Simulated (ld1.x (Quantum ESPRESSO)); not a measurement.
**hafnium: RRKJ pseudisation with PBE, fully relativistic reference atom.**

Hf, norm-conserving RRKJ (Kleinman–Bylander form), made with ld1.x (Quantum ESPRESSO) 7.5 (PBE, fully relativistic). Core [Kr] 4d10 4f14, reference 5s2 5p6 5d2 6s1 6p0 (charge +1). Waves: 5s (bound): rc 1.85 bohr; 5p (bound): rc 2.05 bohr; 5d (bound): rc 2.65 bohr. Local part: all-electron potential smoothed inside 1.80 bohr (lloc = -1). Core correction: Bessel-smoothed model core inside 1.70 bohr.

Open shells are filled in proportion to 2j + 1 (rel_dist='average').

Occupied shells without a wave of their own: 6s. They enter only through the test configuration that unscreens the potential, and ld1.x also counts them in the model core charge.

Q: Estimate the cutoffs (Ry, on a coarse ladder) from which the occupation-weighted sum of valence levels, in a spherical-Bessel basis at the reference potential, stays within 10 and 1 mRy of its value at 400 Ry.

A: 30 Ry and 35 Ry.

Q: What does a ghost test show?

A: No extra level below or beside the all-electron valence levels (s, p1/2, p3/2, d3/2, d5/2, f tested).

Q: Tests: 5s2 5p6 5d2 6s2 6p0; 5s2 5p6 5d2 6s0 6p0; 5s2 5p6 5d1 6s0 6p0; 5s2 5p6 5d2.5 6s1.5 6p0; 5s2 5p6 5d2 6s1 6p1; 5s1 5p6 5d2 6s2 6p0; 5s2 5p6 5d2 6s1.5 6p0. Which has the largest error in its energy relative to the reference configuration, and how large is it?

A: 5s1 5p6 5d2 6s2 6p0, with -549 meV (all-electron minus pseudo) on +65.00 eV.

ld1.x takes every shell without a wave as core, so the model core holds the 6s electrons as well and exchange and correlation see them twice. This cancels in the reference configuration, but the file is broken for other ones, and its errors say nothing about a proper core correction.

The calculation behind this took 5.1 s (wall time) on one thread (processor not recorded).
